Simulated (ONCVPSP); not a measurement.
# radon (Rn): excitation energies, all-electron against ONCV

```json
{
 "Element": "radon",
 "Generator": "ONCVPSP 4.0.1",
 "Type": "optimised norm-conserving Vanderbilt (ONCV)",
 "Functional": "LDA (Perdew-Wang 92)",
 "Relativity": "non-relativistic",
 "Frozen core": "[Kr] 4d10 4f14",
 "Valence charge": "26",
 "Reference configuration": "5s2 5p6 5d10 6s2 6p4 (charge +2)",
 "Partial waves": "5s+6s: rc 1.45 bohr, ncon 3, nbas 7, qcut 8.2 1/bohr, 2 projectors; 5p+6p: rc 1.55 bohr, ncon 4, nbas 7, qcut 11.1 1/bohr, 2 projectors; 5d: rc 1.00 bohr, ncon 5, nbas 10, qcut 9.8 1/bohr, 2 projectors, debl 0.3 Ha; f scattering state at 0.08 Ha: rc 1.65 bohr, ncon 4, nbas 7, qcut 6.5 1/bohr, 2 projectors, debl 1.3 Ha",
 "Local potential": "polynomial inside 0.75 bohr (lpopt 5, dvloc0 3 Ha)",
 "Core correction": "polynomial model core, fcfact 0.7"
}
```

In the d channel the program set the typed energies aside and used -2.623, 0.250 Ha. In the f channel the program set the typed energies aside and used 0.050, 1.350 Ha.

Energies are relative to the spin-unpolarised reference configuration 5s2 5p6 5d10 6s2 6p4; without spin polarisation the order of configurations can differ from experiment.

| valence configuration | charge | ΔE all-electron (eV) | error AE − PS (meV) |
| --- | --- | --- | --- |
| 5s2 5p6 5d10 6s2 6p3 | +3 | 29.567 | -0.3 |
| 5s2 5p6 5d9 6s2 6p6 | +1 | 26.765 | +6.8 |

Task: What are ΔE and the potential's error for 5s2 5p6 5d10 6s2 6p5?

Result: ΔE = -20.429 eV all-electron; the error (AE − PS) is -0.1 meV.

Task: What are ΔE and the potential's error for 5s2 5p6 5d10 6s2 6p6?

Result: ΔE = -32.382 eV all-electron; the error (AE − PS) is -0.2 meV.

Note: ghosts flagged at negative energy: s at -312.4 eV (a further GHOST(-) flag falls on a real empty level of the atom); GHOST(+) flagged for p at 136.6 eV. A true bound ghost makes a file unfit for plane-wave use.

The ONCVPSP run behind this took 5.3 s on one thread (processor not recorded).
